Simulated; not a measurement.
One change: `BC([SiH3])S[SiH3]` becomes `BC([SiH3])[SiH2]F`.

PBE0-D4/def2-TZVP geometries, multiplicity 1. Each molecule was computed in one conformer, which needn't be the lowest.

```tsv
property	`BC([SiH3])S[SiH3]`
size of the dipole moment (PBE/def2-TZVPP) / D	1.37
LUMO energy (PBE/def2-TZVPP) / eV	-2.64
LUMO energy (B3LYP/def2-TZVPP) / eV	-1.87
HOMO–LUMO gap (B3LYP/def2-TZVPP) / eV	4.82
HOMO energy (PBE/def2-TZVPP) / eV	-5.81
HOMO energy (ωB97M-V/def2-TZVPP) / eV	-9.06
```

Problem. What does the change do to each property? (An estimate is asked.)

Solution. The calculation gave: 
```csv
property,`BC([SiH3])[SiH2]F`,shift
size of the dipole moment (PBE/def2-TZVPP) / D,1.64,0.27
LUMO energy (PBE/def2-TZVPP) / eV,-2.54,0.10
LUMO energy (B3LYP/def2-TZVPP) / eV,-1.77,0.10
HOMO–LUMO gap (B3LYP/def2-TZVPP) / eV,6.83,2.01
HOMO energy (PBE/def2-TZVPP) / eV,-7.48,-1.67
HOMO energy (ωB97M-V/def2-TZVPP) / eV,-11.02,-1.96
```

With PBE0 the HOMO falls by 1.87 eV and the LUMO rises by 0.11 eV, so the gap widens by about 1.98 eV. PBE moves the HOMO by -1.67 eV and ωB97M-V by -1.96 eV. Dipoles are sizes alone; their direction can turn.

B3LYP here is the variant with VWN-RPA as its local correlation; programs differ in this.

Positive LUMOs are unbound, so they and the gaps depend on the basis.

Wall-clock times of runs on species here (13 to 14 atoms): PBE0-D4/def2-TZVPP single point (2 runs), 4.1 to 6.5 s each; B97M-V/def2-TZVPP single point, 9.5 s; PBE0-D4/def2-TZVP relaxation (2 runs), 60 to 84 s each; PBE0-D4/def2-TZVP vibrational analysis, 2.9 min. They ran on 4 threads of Arm Neoverse V1 (where recorded). Some hosts were shared with other jobs. The program was a development build.
